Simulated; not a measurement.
Someone proposes this structure and relaxes it. Ge(Me)4 (intended: SMILES [CH3][Ge]([CH3])([CH3])[CH3]), flat 2D drawing taken as the geometry.

```xyz
17

C      1.4059     1.4060     0.0000
Ge    -0.0001     0.0000     0.0000
C     -1.4060    -1.4060     0.0000
C     -1.4060     1.4060     0.0000
C      1.4059    -1.4060     0.0000
H      2.1746     2.1746     0.0000
H      2.2630     0.7364     0.0000
H      0.7371     2.2621     0.0000
H     -2.1754    -2.1754     0.0000
H     -2.2635    -0.7361     0.0000
H     -0.7359    -2.2638     0.0000
H     -2.1744     2.1744     0.0000
H     -2.2612     0.7378     0.0000
H     -0.7372     2.2620     0.0000
H      2.1735    -2.1735     0.0000
H      0.7374    -2.2617     0.0000
H      2.2625    -0.7368     0.0000
```
Charge 0, spin multiplicity 1.

**Question.** Where does a relaxation with PBE/def2-TZVP, restricted take it?

**Answer.** After 46 energy evaluations the energy has fallen by 401.1 kcal/mol and the intended bonds are there. The end point (Td): minimum.

Final geometry:
```xyz
17

C      1.1431     1.1408     1.1395
Ge     0.0000     0.0000     0.0000
C     -1.2725    -0.9998     1.1347
C     -1.0016     1.1331    -1.2724
C      1.1312    -1.2742    -1.0018
H      1.7104     0.5288     1.8544
H      1.8580     1.7071     0.5265
H      0.5321     1.8567     1.7067
H     -0.7348    -1.6352     1.8520
H     -1.9135    -0.3084     1.6991
H     -1.9168    -1.6430     0.5194
H     -0.3112     1.6967    -1.9151
H     -1.6459     0.5171    -1.9149
H     -1.6361     1.8511    -0.7345
H      0.5138    -1.9177    -1.6438
H      1.6961    -1.9157    -0.3114
H      1.8479    -0.7374    -1.6386
```

The run left the plane of its flat start without a push: numerical noise or an electronic solution of lower symmetry broke it. Bonds are judged by distance (1.2 times the sum of covalent radii, 1.32 for bridging hydrogen, 1.5 where pieces are held stiffly; atoms across a flat four-ring of two O, N, S or halogen bridges, and doubly bridged s-block atoms, are not joined).
